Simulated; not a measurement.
Input:

Input:
```yaml
crystal:
  periodic: [false, false, false]
  atoms:
    - {symbol: C, position_ang: [2.02729628, -0.84306265, 0.07359604]}
    - {symbol: C, position_ang: [0.61753875, -0.41031546, 0.47633753]}
    - {symbol: C, position_ang: [-0.48435974, -1.04647323, -0.30991352]}
    - {symbol: C, position_ang: [-1.54932315, -0.06787126, -0.67663895]}
    - {symbol: C, position_ang: [-1.18625632, 1.18701643, 0.14456864]}
    - {symbol: C, position_ang: [0.33706373, 1.09687123, 0.29822087]}
    - {symbol: H, position_ang: [2.21527425, -0.60953064, -0.97680827]}
    - {symbol: H, position_ang: [2.78116835, -0.33152337, 0.67658582]}
    - {symbol: H, position_ang: [2.16398811, -1.91789535, 0.20867591]}
    - {symbol: H, position_ang: [0.49099782, -0.65702357, 1.54465438]}
    - {symbol: H, position_ang: [-0.50662733, -2.09662746, -0.56823645]}
    - {symbol: H, position_ang: [-1.52610016, 0.16011911, -1.75341206]}
    - {symbol: H, position_ang: [-2.56221883, -0.43099802, -0.47375995]}
    - {symbol: H, position_ang: [-1.51544779, 2.11466981, -0.32465132]}
    - {symbol: H, position_ang: [-1.66042754, 1.13051058, 1.12798245]}
    - {symbol: H, position_ang: [0.82389397, 1.44206698, -0.61958538]}
    - {symbol: H, position_ang: [0.72374164, 1.69924144, 1.12153118]}
basis:
  gaussian:
    orbitals: def2-TZVPD
hamiltonian:
  xc: {name: revPBE}
magnetization: {spin_polarized: true, initial_magnetization: 1}
output: {forces: true}
```

**Question.** Which total energy does the run end on?

**Answer.** -235.21476 Eh (revPBE/def2-TZVPD). The basis has 321 functions.

It need not be the lowest isomer of its formula.
